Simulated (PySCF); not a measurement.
Species: C₂H₆Si, SMILES `C[Si]C` (charge 0, multiplicity 1).

Question: Predict the dipole moment, HOMO and HOMO–LUMO gap from PySCF with ωB97X-D3(BJ)/def2-TZVP // PBE0-D3(BJ)/def2-SVP.

Answer: 
| Quantity | Value |
|---|---|
| dipole moment | 1.32 D |
| HOMO | -8.27 eV |
| HOMO–LUMO gap | 8.27 eV |
